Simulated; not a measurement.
Reactions of BrH4InOSSi, SMILES `[SiH3][O][In]([SH])[Br]`.

Calculated with an electronic-structure code (gas phase, PBE0-D4/def2-TZVP geometries, no zero-point term in ΔE). CBS: MP2 limit from def2 TZ/QZ plus the TZ coupled-cluster correction, frozen cores. This one scheme is used for every species, atoms too. DFT in def2-TZVPP. Open shells (•) are unrestricted, without spin–orbit coupling. Spin–orbit coupling would lower the free atoms: a little for O, S, Si; clearly for Br; strongly for In. def2 core potentials past Kr. For Br, Ge, In, Te outer-core shells are correlated without core-valence functions, so the limit isn't a true one: a few kJ/mol of doubt a bond, and 10 to 20 or more in all where bonds break to atoms. Scalar relativity is left out up to krypton. One conformer a species, not always the lowest. Close contacts that the SMILES don't draw, and that count in the energies: Br···B 2.47 Å in `CBCBr`.

```csv
reaction,ωB97X-V (eV),MP2/CBS(def2) (eV),B2PLYP (eV),CCSD(T)/CBS(def2) (eV)
`[SiH3][O][In]([SH])[Br]` + NH₃ → `[NH2][In]([SH])[O][SiH3]` + HBr,1.28,1.30,1.29,1.28
`[SiH3][O][In]([SH])[Br]` + `O[SiH3]` → `[SiH3][O][In]([SH])[O][SiH3]` + HBr,0.93,0.95,0.96,0.91
`[SiH3][O][In]([SH])[Br]` → Br• + `[SiH3][O][In][SH]`•,3.58,3.90,3.36,3.70
`[SiH3][O][In]([SH])[Br]` → `[OH][In]([SH])[Br]` + `[SiH2]`,3.58,3.73,3.46,3.51
`[SiH3][O][In]([SH])[Br]` + `ClC[TeH]` → `[SiH3][Te]CCl` + `[OH][In]([SH])[Br]`,0.45,0.38,0.47,0.44
`[SiH3][O][In]([SH])[Br]` + `[OH][Ge][Cl]` → `[OH][In]([SH])[Br]` + `[SiH3][O][Ge][Cl]`,0.06,0.06,0.05,0.06
`[SiH3][O][In]([SH])[Br]` → Br• + 4 H• + In• + O• + S• + Si•,27.99,28.52,27.15,28.07
`[SiH3][O][In]([SH])[Br]` + `CBCN` → `[NH2][In]([SH])[O][SiH3]` + `CBCBr`,0.93,0.76,0.87,0.80
`[SiH3][O][In]([SH])[Br]` + `[Cl][Al]1[CH2][S]1` → `[SiH3][O][In]([SH])[Cl]` + `[Br][Al]1[CH2][S]1`,0.18,0.20,0.19,0.19
`[SiH3][O][In]([SH])[Br]` + `[NH2][Al]([OH])[OH]` → `[OH][In]([SH])[O][SiH3]` + `[NH2][Al]([OH])[Br]`,0.79,0.79,0.83,0.79
```

Largest T1 diagnostic: 0.019, for `[SiH3][O][In][SH]`•.

Wall times of runs on species here (2 to 13 atoms): PBE0-D4/def2-TZVPP single point (21 runs), 0.25 to 15 s each on 2 to 4 threads, plus one NVIDIA H100 GPU for one of the runs; PBE0-D4/def2-TZVP vibrational analysis (14 runs), 0.9 s to 3.1 min each on 2 to 4 threads. They ran on various AMD EPYC, Arm Neoverse and Intel Xeon processors (where recorded). Some hosts and some GPUs were shared, so the times are rough. The program was a development build.
